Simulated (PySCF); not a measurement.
Members of one series of related molecules.

All values: wB97X-D/def2-SVPD (PySCF) at PBE0-D3(BJ)/def2-SVP geometries, gas phase, one conformer each. Core orbitals are frozen in the response; Δα² is half the sum of the squared differences of the principal polarisabilities.

Question: Rank by polarisability anisotropy Δα, lowest first.
A. `[SiH3:1][N:2]([SiH3:3])[BH2-:4][n+:5]1[cH:6][cH:7][cH:8][cH:9][cH:10]1` with Si1–N2–B4–N5 97°, N2–B4–N5–C6 4°
B. `[CH3:1][CH2:2][BH2-:3][n+:4]1[cH:5][cH:6][cH:7][cH:8][cH:9]1` with C1–C2–B3–N4 180°, C2–B3–N4–C5 88°
C. `[SiH3:1][S:2][BH2-:3][n+:4]1[cH:5][cH:6][cH:7][cH:8][cH:9]1` with Si1–S2–B3–N4 81°, S2–B3–N4–C5 19°
D. `[OH:1][B:2]([OH:3])[BH2-:4][n+:5]1[cH:6][cH:7][cH:8][cH:9][cH:10]1` with H–O1–B2–O3 180°, O1–B2–O3–H 0°, O1–B2–B4–N5 176°, B2–B4–N5–C6 82°

Answer: C (6.40 Å³), A (6.89 Å³), D (7.42 Å³), B (7.89 Å³).

Question: Rank by vertical ionisation energy (ΔSCF), lowest first.
A. `S([SiH3])[BH2-][n+]1ccccc1`
B. `FC[BH2-][n+]1ccccc1`
C. `FB(F)[BH2-][n+]1ccccc1`
D. `FC(F)[BH2-][n+]1ccccc1`
E. `COC[BH2-][n+]1ccccc1`
F. `CC(C)[BH2-][n+]1ccccc1`

Answer: A (8.35 eV), F (8.63 eV), E (8.93 eV), C (9.24 eV), B (9.49 eV), D (9.65 eV).

Question: Rank by HOMO energy, highest first.
A. `FB(F)[BH2-][n+]1ccccc1`
B. `CC(C)[BH2-][N+]1=CC=CC=C1`
C. `CC[BH2-][n+]1ccccc1`
D. `c1cc[n+](cc1)[BH2-]S[SiH3]`
E. `c1cccc[n+]1[BH2-]C(F)F`
F. `FC[BH2-][n+]1ccccc1`

Answer: D (-8.21 eV), B (-8.63 eV), C (-8.81 eV), A (-9.02 eV), F (-9.26 eV), E (-9.41 eV).

All values together:

| SMILES | formula | μ (D) | HOMO (eV) | LUMO (eV) | α (Å³) | Δα (Å³) | electrons | α per electron (Å³) | ΔSCF removal energy (eV) |
| --- | --- | --- | --- | --- | --- | --- | --- | --- | --- |
| OB(O)[BH2-][n+]1ccccc1 | C5H9B2NO2 | 5.22 | -8.32 | -0.18 | 15.65 | 7.42 | 72 | 0.217 | 8.42 |
| COC[BH2-][n+]1ccccc1 | C7H12BNO | 5.79 | -8.73 | -0.17 | 16.60 | 6.50 | 74 | 0.224 | 8.93 |
| [SiH3]S[BH2-][n+]1ccccc1 | C5H10BNSSi | 7.71 | -8.21 | -0.54 | 19.15 | 6.40 | 82 | 0.234 | 8.35 |
| FB(F)[BH2-][n+]1ccccc1 | C5H7B2F2N | 7.59 | -9.02 | -0.49 | 14.10 | 7.04 | 72 | 0.196 | 9.24 |
| FC[BH2-][n+]1ccccc1 | C6H9BFN | 6.65 | -9.26 | -0.36 | 14.00 | 6.87 | 66 | 0.212 | 9.49 |
| FC(F)[BH2-][n+]1ccccc1 | C6H8BF2N | 5.96 | -9.41 | -0.42 | 13.85 | 6.39 | 74 | 0.187 | 9.65 |
| CC[BH2-][n+]1ccccc1 | C7H12BN | 6.79 | -8.81 | -0.31 | 16.08 | 7.89 | 66 | 0.244 | 8.89 |
| CC(C)[BH2-][n+]1ccccc1 | C8H14BN | 6.16 | -8.63 | -0.29 | 17.62 | 6.41 | 74 | 0.238 | 8.63 |
| [SiH3]N([SiH3])[BH2-][n+]1ccccc1 | C5H13BN2Si2 | 6.97 | -8.52 | -0.41 | 20.98 | 6.89 | 90 | 0.233 | 8.39 |

Conformers: `[OH:1][B:2]([OH:3])[BH2-:4][n+:5]1[cH:6][cH:7][cH:8][cH:9][cH:10]1` with H–O1–B2–O3 180°, O1–B2–O3–H 0°, O1–B2–B4–N5 176°, B2–B4–N5–C6 82°; `[CH3:1][O:2][CH2:3][BH2-:4][n+:5]1[cH:6][cH:7][cH:8][cH:9][cH:10]1` with C1–O2–C3–B4 -179°, O2–C3–B4–N5 59°, C3–B4–N5–C6 -69°; `[SiH3:1][S:2][BH2-:3][n+:4]1[cH:5][cH:6][cH:7][cH:8][cH:9]1` with Si1–S2–B3–N4 81°, S2–B3–N4–C5 19°; `[F:1][B:2]([F:3])[BH2-:4][n+:5]1[cH:6][cH:7][cH:8][cH:9][cH:10]1` with F1–B2–B4–N5 -168°, B2–B4–N5–C6 113°; `[F:1][CH2:2][BH2-:3][n+:4]1[cH:5][cH:6][cH:7][cH:8][cH:9]1` with F1–C2–B3–N4 -68°, C2–B3–N4–C5 43°; `[F:1][CH:2]([F:3])[BH2-:4][n+:5]1[cH:6][cH:7][cH:8][cH:9][cH:10]1` with F1–C2–B4–N5 -58°, C2–B4–N5–C6 -86°; `[CH3:1][CH2:2][BH2-:3][n+:4]1[cH:5][cH:6][cH:7][cH:8][cH:9]1` with C1–C2–B3–N4 180°, C2–B3–N4–C5 88°; `[CH3:1][CH:2]([CH3:3])[BH2-:4][n+:5]1[cH:6][cH:7][cH:8][cH:9][cH:10]1` with C1–C2–B4–N5 64°, C2–B4–N5–C6 88°; `[SiH3:1][N:2]([SiH3:3])[BH2-:4][n+:5]1[cH:6][cH:7][cH:8][cH:9][cH:10]1` with Si1–N2–B4–N5 97°, N2–B4–N5–C6 4°.

Question: By how much does the ΔSCF value exceed −ε(HOMO) over the species that have both?

Answer: By -0.13 to 0.24 eV, 0.12 eV on average, over 9 species.

Timing: 9 timed runs behind this (TDDFT wB97X-D/def2-SVPD; inputs of 17 to 24 atoms) took 4.7 to 15 min of wall time each (median 12 min), on one thread of various Arm Neoverse and Intel Xeon processors. The hosts were shared with other jobs.
